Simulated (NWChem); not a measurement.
System: Ga$_{2}$Cl$_{6}$; SMILES of its parts [Cl][Ga]([Cl])[Cl].[Cl][Ga]([Cl])[Cl]

Here is an NWChem input.

```
start job
memory heap 200 mb stack 900 mb global 1100 mb
geometry units angstroms
  Ga     1.623579    -0.007694     0.002623
  Ga    -1.623579     0.007602    -0.002623
  Cl     0.007701     1.641638     0.003290
  Cl     2.575947    -0.016666     1.853934
  Cl     2.581963    -0.007632    -1.845606
  Cl    -0.007754    -1.641638    -0.003290
  Cl    -2.581955     0.009319     1.845609
  Cl    -2.575955     0.014978    -1.853937
end
basis spherical
  * library def2-svp
end
dft
  xc xpbe96 cpbe96
  disp vdw 4
  iterations 150
  semidirect filesize 400000000
end
driver
  maxiter 120
end
task dft optimize
```

Excerpt of the output:

```
             Northwest Computational Chemistry Package (NWChem) 7.3.0
             --------------------------------------------------------

 D2H symmetry detected

                             Geometry "geometry" -> ""
                             -------------------------

 Output coordinates in angstroms (scale by  1.889725989 to convert to a.u.)

  No.       Tag          Charge          X              Y              Z
 ---- ---------------- ---------- -------------- -------------- --------------
    1 Ga                  31.0000     0.00000000     1.62359913     0.00000000
    2 Ga                  31.0000     0.00000000    -1.62359913     0.00000000
    3 Cl                  17.0000     0.00000000     0.00000000     1.64165948
    4 Cl                  17.0000     1.84977759     2.57898698     0.00000000
    5 Cl                  17.0000    -1.84977759     2.57898698     0.00000000
    6 Cl                  17.0000     0.00000000     0.00000000    -1.64165948
    7 Cl                  17.0000     1.84977759    -2.57898698     0.00000000
    8 Cl                  17.0000    -1.84977759    -2.57898698     0.00000000

 Effective nuclear repulsion energy (a.u.)    1997.6179112543

      Symmetry information
      --------------------

 Group name             D2h
 Group number             26
 Group order               8
 No. of unique centers     3

                                Z-matrix (autoz)
                                --------

 Units are Angstrom for bonds and degrees for angles

[...]

      ----------------------
      Optimization converged
      ----------------------

  Step       Energy      Delta E   Gmax     Grms     Xrms     Xmax
  ---- ---------------- -------- -------- -------- -------- --------
@    4   -6608.21802978 -3.8D-07  0.00003  0.00001  0.00033  0.00096
                                     ok       ok       ok       ok

                                Z-matrix (autoz)
                                --------

 Units are Angstrom for bonds and degrees for angles

      Type          Name      I     J     K     L     M      Value     Gradient
      ----------- --------  ----- ----- ----- ----- ----- ---------- ----------
    1 Stretch                  1     3                       2.35634   -0.00000
    2 Stretch                  1     4                       2.14163   -0.00000
    3 Stretch                  1     5                       2.14163   -0.00000
    4 Stretch                  1     6                       2.35634   -0.00000
    5 Stretch                  2     3                       2.35634   -0.00000
    6 Stretch                  2     6                       2.35634   -0.00000
    7 Stretch                  2     7                       2.14163   -0.00000
    8 Stretch                  2     8                       2.14163   -0.00000
    9 Bend                     1     3     2                89.10820   -0.00003
   10 Bend                     1     6     2                89.10820   -0.00003
   11 Bend                     3     1     4               109.25325   -0.00000
   12 Bend                     3     1     5               109.25325   -0.00000
   13 Bend                     3     1     6                90.89180    0.00003
   14 Bend                     3     2     6                90.89180    0.00003
   15 Bend                     3     2     7               109.25325   -0.00000
   16 Bend                     3     2     8               109.25325   -0.00000
   17 Bend                     4     1     5               123.93132   -0.00001
   18 Bend                     4     1     6               109.25325   -0.00000
   19 Bend                     5     1     6               109.25325   -0.00000
   20 Bend                     6     2     7               109.25325   -0.00000
   21 Bend                     6     2     8               109.25325   -0.00000
   22 Bend                     7     2     8               123.93132   -0.00001
   23 Torsion                  1     3     2     6           0.00000    0.00000
   24 Torsion                  1     3     2     7         110.77864    0.00001
   25 Torsion                  1     3     2     8        -110.77864   -0.00001
   26 Torsion                  1     6     2     3          -0.00000   -0.00000
   27 Torsion                  1     6     2     7        -110.77864   -0.00001
   28 Torsion                  1     6     2     8         110.77864    0.00001
   29 Torsion                  2     3     1     4        -110.77864   -0.00001
   30 Torsion                  2     3     1     5         110.77864    0.00001
   31 Torsion                  2     3     1     6          -0.00000   -0.00000
   32 Torsion                  2     6     1     3           0.00000    0.00000
   33 Torsion                  2     6     1     4         110.77864    0.00001
   34 Torsion                  2     6     1     5        -110.77864   -0.00001

                         Geometry "geometry" -> "geometry"
                         ---------------------------------

 Output coordinates in angstroms (scale by  1.889725989 to convert to a.u.)

[...]
```

Level: PBE-D3(BJ)/def2-SVP. Not confirmed as a minimum by frequencies.
